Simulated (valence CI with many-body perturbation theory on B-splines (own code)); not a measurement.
## E1 transitions of Lv II

Level of theory: valence CI with perturbative core correlation (CI+MBPT): five valence electrons over a frozen Dirac-Fock core [Rn] 5f14 6d10, radial functions for each j: 11 s, 11 p, 10 d, 8 f, 5 g, 2 h, with the one-electron correlation potential Σ1, the two-electron term Σ2, the three-electron term Σ3, Breit, model QED; selected CI, second order for the rest, scaled by the run's own slope (own B-spline code, finite nucleus).

Mean errors against measured p-block spectra of neutral and singly charged atoms are about 60 cm⁻¹ for light ones, 150 cm⁻¹ for heavy ones and 200 to 350 for 6p and 7p shells, the worst levels three or four times that. Among the levels kept, up to 550 cm⁻¹ of a level comes from second order outside the variational space, and about a tenth of that is noise between levels of different J, which matters for small intervals. The list stops below the first excitations out of the core. The start configuration was taken from a lighter ion of the sequence.

Lines 51 to 100 of 108 in falling wavelength, among levels below 93972 cm⁻¹, chosen from the strongest by gf and those to the six lowest levels. Wavelengths and rates use the calculated energies, so an error of 300 cm⁻¹ moves a line at 600.2 nm by 1.8 % and its rate by three times that or more. Electric multipoles are in the length gauge, E1 and E2 with the static RPA response of the core. Weak lines are less certain than strong ones. Lines between different terms over intervals too small for the method are left out, as are lines whose strength nearly cancels. The highest levels of a list are the least certain.

Levels are named by their leading jj configuration (3d3/2^4 stands for four electrons in 3d with j = 3/2), which in mixed levels can hold well under half, so a name can repeat and another be missing.

```
λ vac (nm)                        Upper                       Lower   A (s⁻¹)  S (a.u.)
     600.2  (7s^2 7p1/2^2 10p1/2) J=1/2     (7s^2 7p1/2^2 9s) J=1/2  8.63e+04  1.84e-02
     598.7   (7s^2 7p1/2^2 8d5/2) J=5/2  (7s^2 7p1/2^2 8p3/2) J=3/2  1.05e+08  6.66e+01
     569.3      (7s^2 7p1/2^2 9s) J=1/2  (7s^2 7p1/2^2 8p1/2) J=1/2  4.24e+07  7.73e+00
     568.6      (7s^2 7p1/2^2 9s) J=1/2  (7s^2 7p1/2 7p3/2^2) J=3/2  7.88e+05  1.43e-01
     538.8  (7s^2 7p1/2^2 10p3/2) J=3/2     (7s^2 7p1/2^2 9s) J=1/2  1.18e+07  3.66e+00
     529.0   (6f5/2 7s^2 7p1/2^2) J=5/2  (7s^2 7p1/2^2 7d5/2) J=5/2  1.17e+07  5.12e+00
     525.1   (6f7/2 7s^2 7p1/2^2) J=7/2  (7s^2 7p1/2^2 7d5/2) J=5/2  1.79e+08  1.02e+02
     492.3     (7s^2 7p1/2^2 10s) J=1/2  (7s^2 7p1/2 7p3/2^2) J=1/2  5.66e+04  6.66e-03
     480.5   (7s^2 7p1/2^2 8d3/2) J=3/2  (7s^2 7p1/2 7p3/2^2) J=5/2  8.25e+03  1.81e-03
     468.6   (7s^2 7p1/2^2 9p1/2) J=1/2  (7s^2 7p1/2^2 7d3/2) J=3/2  9.69e+06  9.84e-01
     462.2   (6f5/2 7s^2 7p1/2^2) J=5/2  (7s^2 7p1/2^2 7d3/2) J=3/2  2.05e+08  5.99e+01
     458.8   (7s^2 7p1/2^2 8d5/2) J=5/2  (7s^2 7p1/2 7p3/2^2) J=5/2  6.16e+02  1.76e-04
     457.8     (7s^2 7p1/2^2 10s) J=1/2  (7s^2 7p1/2^2 8p3/2) J=3/2  7.73e+06  7.32e-01
     447.0   (7s^2 7p1/2^2 9p3/2) J=3/2  (7s^2 7p1/2^2 7d5/2) J=5/2  3.98e+04  7.01e-03
     424.1   (7s^2 7p1/2^2 9d3/2) J=3/2  (7s^2 7p1/2 7p3/2^2) J=1/2  2.03e+05  3.06e-02
     398.3   (7s^2 7p1/2^2 9p3/2) J=3/2  (7s^2 7p1/2^2 7d3/2) J=3/2  1.03e+05  1.28e-02
     398.3   (7s^2 7p1/2^2 9d3/2) J=3/2  (7s^2 7p1/2^2 8p3/2) J=3/2  4.73e+06  5.90e-01
     398.3   (7s^2 7p1/2^2 8p3/2) J=3/2     (7s^2 7p1/2^2 8s) J=1/2  1.96e+08  2.45e+01
     397.6   (7s^2 7p1/2^2 8d3/2) J=3/2  (7s^2 7p1/2^2 8p1/2) J=1/2  9.29e+07  1.15e+01
     397.2   (7s^2 7p1/2^2 8d3/2) J=3/2  (7s^2 7p1/2 7p3/2^2) J=3/2  1.73e+05  2.15e-02
     391.0   (7s^2 7p1/2^2 9d5/2) J=5/2  (7s^2 7p1/2^2 8p3/2) J=3/2  3.53e+07  6.24e+00
     382.3   (7s^2 7p1/2^2 8d5/2) J=5/2  (7s^2 7p1/2 7p3/2^2) J=3/2  8.45e+05  1.40e-01
     375.4   (7s^2 7p1/2 7p3/2^2) J=1/2     (7s^2 7p1/2^2 8s) J=1/2  1.57e+05  8.22e-03
     366.7     (7s^2 7p1/2^2 11s) J=1/2  (7s^2 7p1/2 7p3/2^2) J=1/2  1.03e+05  5.02e-03
     347.2     (7s^2 7p1/2^2 11s) J=1/2  (7s^2 7p1/2^2 8p3/2) J=3/2  3.58e+06  1.48e-01
     342.5   (7s^2 7p1/2^2 7f5/2) J=5/2  (7s^2 7p1/2^2 7d5/2) J=5/2  1.40e+06  1.67e-01
     341.3   (7s^2 7p1/2^2 7f7/2) J=7/2  (7s^2 7p1/2^2 7d5/2) J=5/2  2.42e+07  3.80e+00
     333.7   (5g7/2 7s^2 7p1/2^2) J=7/2  (7s^2 7p1/2 7p3/2^2) J=5/2  3.75e+05  5.50e-02
     331.1   (7s^2 7p1/2^2 9d3/2) J=3/2  (7s^2 7p1/2 7p3/2^2) J=5/2  2.52e+03  1.81e-04
     326.1   (7s^2 7p1/2^2 9d5/2) J=5/2  (7s^2 7p1/2 7p3/2^2) J=5/2  3.96e+03  4.07e-04
     320.5  (7s^2 7p1/2^2 10p3/2) J=3/2  (7s^2 7p1/2^2 7d5/2) J=5/2  1.41e+05  9.16e-03
     319.7     (7s^2 7p1/2^2 10s) J=1/2  (7s^2 7p1/2^2 8p1/2) J=1/2  1.93e+07  6.24e-01
     319.5     (7s^2 7p1/2^2 10s) J=1/2  (7s^2 7p1/2 7p3/2^2) J=3/2  7.39e+05  2.38e-02
     313.1   (7s^2 7p1/2^2 7f5/2) J=5/2  (7s^2 7p1/2^2 7d3/2) J=3/2  3.79e+07  3.44e+00
     312.2  (7s^2 7p1/2^2 10p1/2) J=1/2  (7s^2 7p1/2^2 7d3/2) J=3/2  1.93e+06  5.79e-02
     294.7  (7s^2 7p1/2^2 10p3/2) J=3/2  (7s^2 7p1/2^2 7d3/2) J=3/2  2.02e+05  1.02e-02
     291.0   (7s^2 7p1/2^2 8f5/2) J=5/2  (7s^2 7p1/2^2 7d5/2) J=5/2  1.75e+05  1.27e-02
     290.5   (7s^2 7p1/2^2 8f7/2) J=7/2  (7s^2 7p1/2^2 7d5/2) J=5/2  3.82e+06  3.70e-01
     289.5   (7s^2 7p1/2^2 9d3/2) J=3/2  (7s^2 7p1/2^2 8p1/2) J=1/2  4.47e+07  2.14e+00
     289.3   (7s^2 7p1/2^2 9d3/2) J=3/2  (7s^2 7p1/2 7p3/2^2) J=3/2  1.13e+05  5.41e-03
     285.5   (7s^2 7p1/2^2 9d5/2) J=5/2  (7s^2 7p1/2 7p3/2^2) J=3/2  6.78e+05  4.67e-02
     269.5   (7s^2 7p1/2^2 8f5/2) J=5/2  (7s^2 7p1/2^2 7d3/2) J=3/2  8.27e+06  4.79e-01
     261.6     (7s^2 7p1/2^2 11s) J=1/2  (7s^2 7p1/2^2 8p1/2) J=1/2  1.04e+07  1.84e-01
     261.4     (7s^2 7p1/2^2 11s) J=1/2  (7s^2 7p1/2 7p3/2^2) J=3/2  9.20e+05  1.62e-02
     258.2      (7s^2 7p1/2^2 8s) J=1/2  (7s^2 7p1/2^2 7p3/2) J=3/2  4.48e+08  7.62e+00
     255.0   (7s^2 7p1/2^2 9p1/2) J=1/2     (7s^2 7p1/2^2 8s) J=1/2  4.09e+05  6.69e-03
     232.7   (7s^2 7p1/2^2 9p3/2) J=3/2     (7s^2 7p1/2^2 8s) J=1/2  4.30e+07  1.07e+00
     200.4  (7s^2 7p1/2^2 10p1/2) J=1/2     (7s^2 7p1/2^2 8s) J=1/2  1.42e+06  1.13e-02
     193.0  (7s^2 7p1/2^2 10p3/2) J=3/2     (7s^2 7p1/2^2 8s) J=1/2  1.81e+07  2.57e-01
     176.7   (7s^2 7p1/2^2 7d3/2) J=3/2  (7s^2 7p1/2^2 7p3/2) J=3/2  1.55e+08  1.69e+00
```

Timing: the run behind this took 5.1 min (wall time) on one thread of Intel Xeon at 2.3 GHz. The host was shared with other jobs.
